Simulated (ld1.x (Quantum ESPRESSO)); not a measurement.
**Plane-wave convergence, PAW potential for Pt**

| Property | Result |
| --- | --- |
| Element | platinum (Pt) |
| Generator | ld1.x (Quantum ESPRESSO) 7.5 |
| Type | PAW |
| Functional | PBEsol |
| Relativity | scalar-relativistic |
| Frozen core | [Kr] 4d10 4f14 |
| Valence charge | 18 |
| Reference configuration | 5s2 5p6 5d7 6s0 6p0 (charge +3) |
| Partial waves | 5s (bound): rcut 1.20, rcutus 1.50 bohr; 6s (bound, empty): rcut 1.20, rcutus 1.50 bohr; 5p (bound): rcut 1.65, rcutus 2.20 bohr; 6p (bound, empty): rcut 1.65, rcutus 2.20 bohr; 5d (bound): rcut 1.55, rcutus 1.95 bohr; 5d channel at -2.5 Ry: rcut 1.55, rcutus 1.95 bohr |
| Local potential | all-electron potential smoothed inside 1.25 bohr (lloc = -2) |
| Core correction | a·sin(br)/r model core, default radius (ld1.x builds one for every PAW set, though the input has nlcc=.false.) |
| Augmentation charge | BG, radius 1.05 bohr |

The pseudo-atom Hamiltonian at the reference potential is diagonalised in spherical Bessel functions j_l(qr) that vanish at 20 bohr, with q² up to the cutoff. All-electron valence levels (Ry): 5s -10.0763, 6s -2.3762, 5p -6.6792, 6p -1.6906, 5d -2.8515.

How do the lowest levels (Ry) of each channel move with the cutoff, and are there ghosts?

| cutoff (Ry) | s #1 | s #2 | p #1 | p #2 | d #1 | d #2 | f #1 | Σ f·Δε (mRy) |
| --- | --- | --- | --- | --- | --- | --- | --- | --- |
| 8 | -9.3416 | -2.1087 | -5.8986 | -1.6597 | -2.0412 | -0.8058 | -0.7012 | 11824.8 |
| 12 | -9.8287 | -2.2511 | -6.6267 | -1.6896 | -2.4861 | -0.8917 | -0.7175 | 3367.4 |
| 18 | -10.0387 | -2.3315 | -6.6784 | -1.6903 | -2.7948 | -0.9476 | -0.7310 | 476.3 |
| 25 | -10.0722 | -2.3582 | -6.6788 | -1.6905 | -2.8468 | -0.9589 | -0.7393 | 42.9 |
| 30 | -10.0753 | -2.3680 | -6.6791 | -1.6905 | -2.8507 | -0.9603 | -0.7422 | 7.4 |
| 40 | -10.0756 | -2.3752 | -6.6791 | -1.6906 | -2.8511 | -0.9605 | -0.7445 | 3.9 |
| 50 | -10.0761 | -2.3761 | -6.6791 | -1.6906 | -2.8514 | -0.9605 | -0.7451 | 0.8 |
| 60 | -10.0762 | -2.3761 | -6.6791 | -1.6906 | -2.8514 | -0.9605 | -0.7452 | 0.6 |
| 400 | -10.0762 | -2.3762 | -6.6791 | -1.6906 | -2.8515 | -0.9605 | -0.7452 | 0.0 |

Result: no extra level below or beside the all-electron valence levels (s, p, d, f tested); 10 mRy is reached at 30 Ry and 1 mRy at 50 Ry.

Its largest configuration-test error is +479 meV.

Timing: the run behind this took 3.2 s (wall time) on one thread (processor not recorded).
